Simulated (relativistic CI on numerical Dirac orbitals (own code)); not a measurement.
Calculated at this level of theory: Dirac-Coulomb-Breit CI, orbitals from a KLI potential per configuration, QED by a radiative potential, unscaled Slater integrals (own radial code, finite nucleus).

Configuration list (outside the closed core [Ne]): 3s2 3p6, 3s2 3p5 3d, 3s 3p6 3d, 3s2 3p5 4s, 3s2 3p5 4p, 3s2 3p5 4d, 3s2 3p5 4f, 3s 3p6 4s, 3s 3p6 4p, 3p6 3d 4p, 3s 3p6 4d, 3s 3p6 4f, 3s2 3p5 5s, 3s2 3p5 5p, 3s2 3p5 5d, 3s2 3p5 5f, 3s2 3p5 5g, 3s 3p6 5s, 3s2 3p5 6s, 3s2 3p5 6p, 3s 3p6 5p, 3s2 3p5 6d, 3p6 3d2, 3p5 3d3, 3p5 3d2 4s, 3p5 3d2 4p, 3p5 3d2 4d, 3p5 3d2 4f, 3p6 3d 4s, 3p5 3d 4s2, 3p5 3d 4s 4p, 3p5 3d 4s 4d, 3p5 3d 4s 4f. Double excitations out of closed p, d and f shells are left out; levels of such configurations are missing from the list, as are those of other unlisted configurations, and high levels can miss mixing partners. These lack a partner that the ground configuration has and come out too high: 3s2 3p5 5s, 3s2 3p5 5p, 3s2 3p5 5d, 3s2 3p5 5f, 3s2 3p5 5g.

At this charge energies of transitions that change n are usually good to better than 1 %, and those within a shell (Δn = 0) to a few per cent.

Outline of the computed level scheme of No LXXXV. Lowest level of each configuration: 3s2 3p6 1S_0 at 0.00 eV; 3s2 3p5 3d 3P°_0 at 363.35 eV; 3s 3p6 3d 3D_1 at 2488.46 eV; 3s2 3p5 4s 3P°_2 at 4828.34 eV; 3s2 3p5 4p 3P_1 at 4971.05 eV; 3p6 3d2 3F_2 at 5001.82 eV; 3p5 3d3 3D°_2 at 5371.31 eV.

Some strong electric-dipole decays among the lowest 45 levels: 3s2 3p5 4s 1P°_1 → 3s2 3p6 1S_0 (1.7e+14 s⁻¹); 3s 3p6 3d 3D_2 → 3s2 3p5 3d 3F°_3 (6.9e+13 s⁻¹); 3s2 3p5 4p 3D_2 → 3s2 3p5 3d 3F°_3 (6.7e+13 s⁻¹); 3s 3p6 3d 3D_3 → 3s2 3p5 3d 3F°_4 (6.3e+13 s⁻¹); 3s2 3p5 3d 3D°_1 → 3s2 3p6 1S_0 (5.9e+13 s⁻¹); 3s 3p6 3d 3D_1 → 3s2 3p5 3d 3D°_2 (4.0e+13 s⁻¹); 3s 3p6 3d 3D_1 → 3s2 3p5 3d 3P°_1 (4.0e+13 s⁻¹); 3s2 3p5 4p 3P_1 → 3s2 3p5 3d 3P°_1 (4.0e+13 s⁻¹).

LS names give the leading component of a level, which can be under half, so a name can repeat, a term be missing and a line seem to break the LS rules.

Cost: the calculation behind this took 4.7 s on one thread of Arm Neoverse V1. The host was shared with other jobs.
